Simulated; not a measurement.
Problem. Bh12+, 95 electrons, occupied as [Rn] 5f9. Calculated with a radial shooting solver on a logarithmic mesh with Libxc functionals: scalar-relativistic Kohn-Sham, exchange-only LDA, spin-polarised, spherical densities, point nucleus; open shells are filled with parallel spins first (spin-orbit coupling, left out, can overturn this in heavy ions). Some entries of the table are withheld. Estimate them.

| orbital | occ. | eigenvalue (eV) | <r> (bohr) |
|---|---|---|---|
| 1s down | 1 | -170892.3 | 0.01063 |
| 1s up | 1 | -170892.3 | 0.01063 |
| 2s up | 1 | -34207.04 | 0.04466 |
| 2s down | 1 | -34206.95 | 0.04466 |
| 2p up | 3 | -26426.77 | 0.04413 |
| 2p down | 3 | -26426.67 | 0.04413 |
| 3s up | 1 | -9208.252 | 0.1162 |
| 3s down | 1 | -9206.980 | 0.1162 |
| 3p up | 3 | -7121.307 | 0.1247 |
| 3p down | 3 | -7119.927 | 0.1247 |
| 3d up | 5 | -5756.232 | 0.1146 |
| 3d down | 5 | -5755.084 | 0.1146 |
| 4s up | 1 | -2717.573 | 0.2483 |
| 4s down | 1 | -2716.616 | 0.2483 |
| 4p up | 3 | -2041.807 | 0.2758 |
| 4p down | 3 | -2040.912 | 0.2758 |
| 4d up | 5 | -1522.006 | 0.2846 |
| 4d down | 5 | -1521.009 | 0.2845 |
| 4f up | 7 | -1021.301 | 0.2717 |
| 4f down | 7 | -1019.946 | 0.2716 |
| 5s up | 1 | -834.9862 | 0.4930 |
| 5s down | 1 | -831.2708 | 0.4923 |
| 5p up | 3 | -611.1220 | 0.5644 |
| 5p down | 3 | -606.6857 | 0.5637 |
| 5d up | 5 | -423.2123 | 0.6348 |
| 5d down | 5 | -418.5186 | 0.6347 |
| 6s up | 1 | -296.1762 | 0.9740 |
| 6s down | 1 | -292.7948 | 0.9787 |
| 5f up | 7 | (1) | (2) |
| 5f down | 2 | (3) | (4) |
| 6p up | 3 | -228.3531 | 1.146 |
| 6p down | 3 | -225.9664 | 1.154 |

Solution. 
(1) 5f up eigenvalue (eV): -246.7480
(2) 5f up <r> (bohr): 0.7495
(3) 5f down eigenvalue (eV): -242.2234
(4) 5f down <r> (bohr): 0.7524

Run time: the calculation behind this needed 0.37 s on one thread (processor not recorded).
